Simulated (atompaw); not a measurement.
# Building the PAW (atompaw) potential for cerium (Ce) (PBE, scalar-relativistic).

atompaw 4.2.0.5 was run on this input:

```
Ce 58
GGA-PBE scalarrelativistic loggrid 2001 logderivrange -5 5 251
6 6 5 4 0 0
6 0 1
6 1 1
5 2 1
4 3 1
0 0 0
c
c
c
c
v
v
c
c
c
v
v
c
c
v
v
3
2.85 2.15 2.65 1.90
n
n
y
0.8
n
y
-0.15
n
custom rrkj vanderbiltortho besselshape
4 0 ultrasoft
1.80
2.85
2.60
2.70
2.85
2.85
1.05
1.05
PWSCFOUT
UPFDX 0.0125d0 UPFXMIN -7.d0 UPFZMESH 58.d0
END
```

Command:

```bash
atompaw < Ce.input > Ce.log
```

Resulting log (summary file):

```
[... start of the log left out ...]
         rc =    2.8510330002164754
        irc =         1505
   rc_shape =    2.1641992759130764
    rc_vloc =    2.6656679011497459
    rc_core =    1.9046870444694284
   Vloc: Non norm-conserving form with l= 4;e=   0.0000E+00
   Projector type: RRKJ pseudization + Vanderbilt ortho.
   Bessel compensation charge shape zeroed at   2.1642E+00

 Number of basis functions     8
 No.   n  nodes  l      Energy         Cp coeff         Occ
  1    5    4    0   -0.3066870E+01 -0.5397514E+01  0.2000000E+01
  2    6    5    0   -0.3210193E+00 -0.5154233E+01  0.1000000E+01
  3    5    3    1   -0.1789364E+01 -0.3904075E+01  0.6000000E+01
  4    6    4    1   -0.1370893E+00 -0.5204044E+01  0.1000000E+01
  5    5    2    2   -0.2907454E+00 -0.7012973E+02  0.1000000E+01
  6  999    3    2    0.8000000E+00 -0.1737631E+00  0.0000000E+00
  7    4    0    3   -0.4784138E+00 -0.1141592E+03  0.1000000E+01
  8  999    1    3   -0.1500000E+00 -0.4772858E+02  0.0000000E+00

 Eigenvalues of overlap operator (in the basis of projectors):
    1       -1.14903550E+00
    2        1.37690375E-02
    3        4.39317578E-02
    4        5.62131264E-01
    5        1.33063455E+01
    6        2.17421416E+01
    7        3.05821972E+01
    8        3.25082848E+03

The overlap operator has at least one negative eigenvalue!
It might be not positive definite...
Program is stopping.
This probably means that your projectors are too similar
or that your PAW basis is incomplete.
Advice: try to change your input parameters (f.i. : reference energies).
```

The run stopped because the overlap operator built from these waves and projectors is not positive definite.

The run took about 9.2 s on one core of a shared server CPU.
